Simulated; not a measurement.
Values are calculated unless marked as measured or tabulated.
The bromine ion Br4+, 31 electrons, occupied as [Ar] 3d10 4s2 4p1 (the NIST ground configuration). Level of theory: scalar-relativistic Kohn-Sham, exchange-only r2SCAN, spin-polarised, spherical densities, finite nucleus; open shells are filled with parallel spins first; meta-GGA in the generalised Kohn-Sham scheme; Fermi nuclear charge, rms radius 4.1629 fm (a radial shooting solver on a logarithmic mesh with Libxc functionals).

Local quantities along the radius. ELF = 1/(1 + alpha^2) is the electron localisation function; alpha = (tau - tau_W)/tau_unif compares the Pauli kinetic energy density with that of the uniform gas (summed over spins). tau is taken from the large components.

r (bohr)    ELF    alpha
0.00189   1.000  0.01932
0.002481  1.000  0.01977
0.003256  1.000  0.02078
0.00424   1.000  0.02246
0.005566  0.999  0.02523
0.007306  0.999  0.02967
0.009589  0.999  0.03696
0.01259   0.998  0.04949
0.01652   0.995  0.07270
0.02151   0.986   0.1178
0.02824   0.953   0.2210
0.03706   0.820   0.4687
0.04865   0.499    1.002
0.06386   0.297    1.539
0.08382   0.404    1.214
0.1091    0.674   0.6950
0.1433    0.791   0.5148
0.188     0.654   0.7281
0.2468    0.288    1.574
0.324     0.347    1.370
0.4252    0.694   0.6636
0.5582    0.776   0.5377
0.7268    0.634   0.7596
0.954     0.279    1.609
1.252     0.238    1.790
1.644     0.641   0.7479
2.157     0.732   0.6044
2.832     0.335    1.409
3.687     0.021    6.793
4.84      0.000    67.58

On this mesh the ELF has minima near r = 0.064, 0.28, 1.1 bohr, which separate the shells, and maxima near 0.14 (0.79), 0.56 (0.78), 1.9 (0.75).

Cost: the run behind this needed 0.21 s of wall time on one thread of Arm Neoverse N1. The host was shared with other jobs.
